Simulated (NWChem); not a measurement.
System: GaH₄OF; SMILES of its parts O.[GaH2][F]

Input file for NWChem:

```
start job
memory heap 200 mb stack 900 mb global 1100 mb
geometry units angstroms noautoz
  Ga     0.409812    -0.299634     0.027843
  H      0.968142    -0.697495     1.438230
  H      1.098034    -0.352081    -1.389524
  F     -1.404286    -0.368191    -0.072783
  O     -0.117892     1.799628     0.183797
  H     -1.047579     1.473104     0.126949
  H      0.055638     2.255386    -0.657617
end
basis spherical
  Ga library 6-31g*
  H library 6-31g*
  F library 6-31g*
  O library 6-31g*
end
dft
  xc xwpbe 1.00 cpbe96 1.0 hfexch 1.00
  cam 0.35 cam_alpha 0.0 cam_beta 1.0
  iterations 150
  vectors input atomic output neutral.movecs
end
task dft energy
charge 1
dft
  odft
  mult 2
  vectors input atomic output cation.movecs
end
task dft energy
```

All runs use the structure optimised with B3LYP/6-31G* (spherical d).

Ions are spin-unrestricted doublets at the neutral geometry; other ion states weren't tried. Functional: LC-ωPBE (HJS hole) with 6-31G*; the question gives the range parameter ω in 1/bohr.

Problem. Predict the main results of this run. (LC-wPBE (HJS exchange hole, range parameter 0.35 per bohr)/6-31G* (spherical d), vertical spin-unrestricted ions.) Quantities: vertical ionisation energy, ΔSCF (eV); −ε(HOMO) (eV).

Solution. 
```
Property                               Value
-------------------------------------  -----
vertical ionisation energy, ΔSCF (eV)  11.02
−ε(HOMO) (eV)                          10.70
```
